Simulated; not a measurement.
Values are calculated unless marked as measured or tabulated.
Exchange energies: the exact (Fock) value of the Kohn-Sham orbitals and density-functional approximations, in hartree. Species: He [He]; Li2+ 1s1; Rn [Rn]; Hg [Hg]; Cs [Xe] 6s1. Level of theory: non-relativistic Kohn-Sham, exchange-only B88, spin-polarised, spherical densities, point nucleus (a radial shooting solver on a logarithmic mesh with Libxc functionals). Every spin shell is full or empty, so the densities are truly spherical. Functionals are evaluated on that one density, not self-consistently.

functional        He       Li2+        Rn        Hg        Cs
exact       -1.01216  -0.932651  -387.315  -345.000  -184.005
LDA         -0.87455   -0.80052   -372.91   -331.99   -175.38
RPBE         -1.0224   -0.93013   -386.28   -344.33   -183.53
AM05        -0.90757   -0.83048   -373.61   -332.66   -175.93
B86b         -1.0145   -0.92325   -387.14   -345.11   -183.97
EV93         -1.0674   -0.96878   -385.07   -343.32   -183.31
SCAN         -1.0194   -0.93329   -387.38   -345.26   -184.26
r2SCAN       -1.0194   -0.93329   -386.45   -344.46   -183.75
TASK         -1.0194   -0.93329   -380.37   -338.77   -179.94

Cost: 5 timed runs behind this took 0.05 to 0.28 s of wall time each (median 0.23 s), on one thread (processor not recorded).
